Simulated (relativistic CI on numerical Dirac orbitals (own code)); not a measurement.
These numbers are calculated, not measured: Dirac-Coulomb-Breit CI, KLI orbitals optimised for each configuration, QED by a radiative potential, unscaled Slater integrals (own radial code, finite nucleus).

The strongest absorption lines from the ground level of an ion, among the configurations computed and to levels below about 2350 eV (vacuum wavelength in Å, gf): 5.8008 (0.57), 5.8400 (2.3), 7.8466 (2.2), 7.8567 (2.8), 7.8695 (4.2), 8.4737 (0.9), 21.932 (2.9), 22.206 (1.4).

Task: Which ion is it?
A. Ds75+
B. Ts82+
C. Ts84+
D. Lr68+

Result: B. Ts82+ has 35 electrons and the ground level 4s²4p⁵ ²P°3/2; the strongest line goes to 4s²4p⁴4d ²D5/2. The pattern of lines fixes the number of electrons, and along that sequence the line energies rise steadily with the charge (about as its square where n changes within one kind of shell, about linearly where n is kept but much faster in heavy ions where fine structure, which grows about as Z⁴, sets the gap, and irregularly where shells cross), which fixes Z. Configurations outside the model, such as inner-shell arrays, can give stronger lines. At this charge energies of transitions that change n are usually good to better than 1 %, and those within a shell (Δn = 0) to a few per cent.

LS names give the leading component of a level, which can be under half, so a name can repeat, a term be missing and a line seem to break the LS rules.

Cost: the run behind this took 1.1 s of wall time on one thread of Intel Xeon 6975P-C (Granite Rapids). The host was shared with other jobs.
